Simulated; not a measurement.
Computed with an electronic-structure code on PBE0-D4/def2-TZVP structures; ΔE is electronic, products minus reactants. CCSD(T)/CBS adds triple-zeta CCSD(T) − MP2 to the extrapolated MP2 energy (def2 sets, frozen cores). This one scheme is used for every species. Functionals use def2-TZVPP. One conformer a species, not always the lowest.

Consider the substitution at a C–C bond: `OC#CCO` + `BN` → `BNCO` + `C#CO`.

`OC#CCO`:

Cartesian coordinates in Å:
```
O 2.633 -0.450 -0.637
C 1.356 -0.326 -0.411
C 0.177 -0.161 -0.250
C -1.243 0.079 -0.037
O -1.536 0.782 1.154
H 2.987 -1.197 -0.139
H -1.776 -0.872 0.037
H -1.648 0.604 -0.913
H -0.949 1.542 1.195
```

`BN`:

Z-matrix (Å, degrees):
```
B
N 1 1.385
H 1 1.197 2 119.0
H 1 1.197 2 119.0 3 -180.0
H 2 1.006 1 123.2 3 -0.0
H 2 1.006 1 123.2 3 180.0
```

`BNCO`:

```xyz
10

B     1.002    1.054   -0.596
N     0.161    0.507    0.362
C    -0.877   -0.462    0.131
O    -0.628   -1.685    0.769
H     0.867    0.713   -1.737
H     1.833    1.844   -0.259
H     0.260    0.763    1.334
H    -0.980   -0.575   -0.954
H    -1.828   -0.114    0.541
H     0.189   -2.045    0.410
```

`C#CO`:

Cartesian coordinates in Å:
```
C 0.788 0.662 0.423
C -0.011 0.000 -0.175
O -0.851 -0.690 -0.890
H 1.495 1.246 0.959
H -1.420 -1.218 -0.318
```

(1) Is it downhill or uphill in electronic energy at CCSD(T)/CBS, and by how much? (Best estimate.)

(2) What do these levels give: LDA (SPW92), BLYP-D4, r2SCANh-D4, PBE, r2SCAN, MP2/def2-SVP, CCSD(T)/def2-SVP, HF/def2-TZVPP, CCSD/def2-TZVPP, CCSD(T)/def2-TZVPP, MP2/def2-QZVPP, HF/CBS(def2)? (An estimate is asked.)

Largest T1 diagnostic among the species: 0.013.

## Answers

(1) The program gave: Uphill: ΔE = +0.14 eV.

(2) The calculation gave: LDA (SPW92) 0.18, BLYP-D4 0.17, r2SCANh-D4 0.19, PBE 0.22, r2SCAN 0.19, MP2/def2-SVP 0.12, CCSD(T)/def2-SVP 0.10, HF/def2-TZVPP 0.15, CCSD/def2-TZVPP 0.14, CCSD(T)/def2-TZVPP 0.13, MP2/def2-QZVPP 0.16, HF/CBS(def2) 0.15 eV.

Leaving LDA and LC-ωPBE aside and taking each functional with its dispersion term where it has one, the values, not all of them listed here, spread over 0.06 eV, from ωB97X-V to B97M-V. LDA lies −0.04 eV from PBE without D4. At CCSD(T), def2-SVP lies −0.04 eV from the extrapolated value and def2-TZVPP −0.01 eV.

Wall-clock times of runs on species here (5 to 10 atoms): BLYP-D4/def2-TZVPP single point (4 runs), 0.4 to 2.4 s each; CCSD(T)/def2-SVP single point (4 runs), 0.3 to 5.5 s each; r2SCANh-D4/def2-TZVPP single point (4 runs), 1 to 5.5 s each; PBE0-D4/def2-TZVP relaxation (4 runs), 3.3 to 34 s each; CCSD(T)/def2-QZVPP single point (2 runs), 18 to 33 s each; PBE0-D4/def2-TZVP vibrational analysis (4 runs), 9 s to 2.1 min each. They ran on 2 to 4 threads of Arm Neoverse V1 or Arm Neoverse V2 (where recorded). Some hosts were shared, so the times are rough. The program was a development build.
